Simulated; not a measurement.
Results of a calculation; reference values are marked as such.
Species: Bh V. Configuration: [Xe] 4f14 5d10 5f14 6s1 6p6 6d3 6f1 (not the ground configuration).

Level of theory: Dirac Kohn-Sham, PBEsol, spin-unpolarised, spherical densities, point nucleus; open shells fill j = l - 1/2 first (a radial shooting solver on a logarithmic mesh with Libxc functionals).

Energy parts (eV):
part                       energy
total                 -1139283.39
kinetic                1574136.02
electron-nucleus      -3103184.85
Hartree                 406929.62
exchange-correlation    -17164.18

Orbitals (lengths in bohr, moments of r in powers of bohr; r(90%) holds 90 % of the orbital's charge):
orbital  occ.  eigenvalue (eV)  r(90%)      <r>  small-component weight
1s1/2       2        -170166.6  0.0201  0.01063                1.85e-01
2s1/2       2        -33860.69  0.0704  0.04374                4.51e-02
2p1/2       2        -32762.73  0.0600  0.03451                4.52e-02
2p3/2       4        -24346.42  0.0767  0.04706                3.52e-02
3s1/2       2        -8980.676   0.171   0.1153                1.58e-02
3p1/2       2        -8491.108   0.164   0.1074                1.57e-02
3p3/2       4        -6476.565   0.195   0.1298                1.27e-02
3d3/2       4        -5768.033   0.173   0.1109                1.26e-02
3d5/2       6        -5405.942   0.181   0.1171                1.20e-02
4s1/2       2        -2528.022   0.356   0.2480                6.04e-03
4p1/2       2        -2300.141   0.355   0.2445                5.93e-03
4p3/2       4        -1736.853   0.412   0.2861                4.78e-03
4d3/2       4        -1397.324   0.411   0.2781                4.56e-03
4d5/2       6        -1302.521   0.426   0.2895                4.31e-03
4f5/2       6        -855.5179   0.412   0.2696                3.97e-03
4f7/2       8        -828.1890   0.419   0.2750                3.86e-03
5s1/2       2        -658.6743   0.698   0.4958                2.22e-03
5p1/2       2        -561.3459   0.720   0.5075                2.10e-03
5p3/2       4        -406.1356   0.839   0.5918                1.64e-03
5d3/2       4        -268.7392   0.916   0.6339                1.41e-03
5d5/2       6        -246.3366   0.955   0.6606                1.31e-03
6s1/2       1        -147.3328    1.47    1.042                6.08e-04
6p1/2       2        -114.9453    1.60    1.126                5.18e-04
5f5/2       6         -88.5052    1.24   0.8104                8.71e-04
6p3/2       4         -85.3250    1.92    1.348                3.64e-04
5f7/2       8         -84.3331    1.27   0.8304                8.34e-04
6d3/2       3         -48.6816    2.48    1.703                2.23e-04
6d5/2       0         -45.9895    2.60    1.783                2.03e-04
6f5/2       1         -19.6939    4.71    3.198                6.06e-05
6f7/2       0         -19.5098    4.77    3.243                5.96e-05

The highest occupied level is 6f5/2 at -19.694 eV. The configuration is held as typed, so some empty levels lie below it. The density falls to 0.001 e/bohr^3 at r = 4.14 bohr. Summed over all electrons, <r^2> = 55.22 bohr^2, which gives a Langevin (diamagnetic) susceptibility term of -43.7 x 10^-6 cm^3/mol.

Time and hardware: the run behind this needed 0.22 s of wall time on one thread (processor not recorded).
